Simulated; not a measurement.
A set of 12 reactions (bond dissociation), with CCSD(T)/CBS values in kJ/mol:

```tsv
reaction	ΔE
`FC1CCC1` → `[CH]1CCC1`• + F•	507.0
`C[O][GeH]([CH3])[SiH3]` → `[CH3][GeH][SiH3]`• + `C[O]`•	396.8
`[F][Al]([SH])[O][SiH3]` → `[SiH3][O][Al][SH]`• + F•	670.8
`[Cl][Ge]([Cl])([Cl])[I]` → Cl• + `[Cl][Ge]([Cl])[I]`•	386.6
`C[SiH](F)N[SiH2]O` → `[NH][SiH2]O`• + `C[SiH]F`•	528.6
`[OH][SnH]([OH])[Cl]` → `[OH]`• + `[OH][SnH][Cl]`•	407.8
`[SiH3]N[SiH2]S` → `[SH]`• + `[SiH2]N[SiH3]`•	398.7
`C#C[SiH]([SiH3])Cl` → `C#C[SiH]Cl`• + `[SiH3]`•	334.7
`C[O][Al]([OH])[SiH3]` → `C[O][Al][OH]`• + `[SiH3]`•	315.9
`[Li][O]C` → `[CH3]`• + `[Li][O]`•	425.6
`OBBS` → `[BH]O`• + `[BH]S`•	424.7
`[F][Ga]([F])[Cl]` → Cl• + `[F][Ga][F]`•	428.6
```

Gas-phase electronic energies from the program, PBE0-D4/def2-TZVP geometries. CBS: MP2 limit from def2 TZ/QZ plus the TZ coupled-cluster correction, frozen cores. This one scheme is used for every species, atoms too. Functionals use def2-TZVPP. No spin–orbit coupling; open shells (•) take unrestricted orbitals. Spin–orbit coupling would lower the free atoms: a little for Cl, F. Elements past krypton have def2 core potentials. Bonds to Ga, Ge, I, Li, Sn are less sure, by a few kJ/mol each and by 10 to 20 or more in all where they break to atoms, as the def2 sets lack core-valence functions. Scalar relativity is left out up to krypton. Each species was taken in one conformer, which may not be the lowest.

(1) Give the mean, mean absolute and largest difference (level minus CCSD(T)/CBS, kJ/mol) for: r2SCAN-D4, PBE0-D4, ωB97X-V, ωB97M-V, B2PLYP, PBE, HF/def2-TZVPP, MP2/def2-TZVPP, CCSD/def2-TZVPP, CCSD(T)/def2-TZVPP, HF/def2-QZVPP, SCS-MP2/def2-QZVPP, HF/CBS(def2), MP2/CBS(def2). (An estimate is asked.)

The largest T1 diagnostic in the set is 0.024, for `C#C[SiH]Cl`• (customary mark 0.045).

CCSD(T)/CBS is a level of theory with its own doubt, and the functionals carry their triple-zeta basis error, so these figures describe this set and don't rank the functionals.

## Answers

(1) Computed: 
```
             level    mean  mean absolute  largest
         r2SCAN-D4   -29.0           29.0    -41.6
           PBE0-D4   -21.3           21.3    -37.3
           ωB97X-V    -5.1            7.3    -15.2
           ωB97M-V    -5.8            7.7    -20.8
            B2PLYP   -21.9           21.9    -29.7
               PBE   -24.6           26.2    -48.6
     HF/def2-TZVPP  -133.8          133.8   -187.3
    MP2/def2-TZVPP     8.8           12.3     25.1
   CCSD/def2-TZVPP   -22.8           22.8    -30.1
CCSD(T)/def2-TZVPP   -13.4           13.4    -20.4
     HF/def2-QZVPP  -133.9          133.9   -186.7
SCS-MP2/def2-QZVPP     8.7            9.5     20.2
      HF/CBS(def2)  -133.9          133.9   -186.6
     MP2/CBS(def2)    22.2           23.3     36.0
```

Wall-clock times of runs on species here (2 to 15 atoms): PBE0-D4/def2-TZVPP single point (31 runs), 0.35 to 13 s each on 2 to 4 threads, plus one NVIDIA H100 GPU for one of the runs; wB97X-V/def2-TZVPP single point (31 runs), 0.86 to 27 s each on 2 to 4 threads, plus one NVIDIA H100 GPU for one of the runs; MP2/def2-QZVPP single point (21 runs), 3.9 to 67 s each on 2 to 4 threads, plus one NVIDIA H100 GPU for 2 of the runs; PBE0-D4/def2-TZVP vibrational analysis (28 runs), 2.7 s to 4.6 min each on 2 to 4 threads, plus one NVIDIA H100 GPU for one of the runs. They ran on various AMD EPYC, Arm Neoverse and Intel Xeon processors (where recorded). Some hosts and some GPUs were shared with other jobs. The program was a development build.
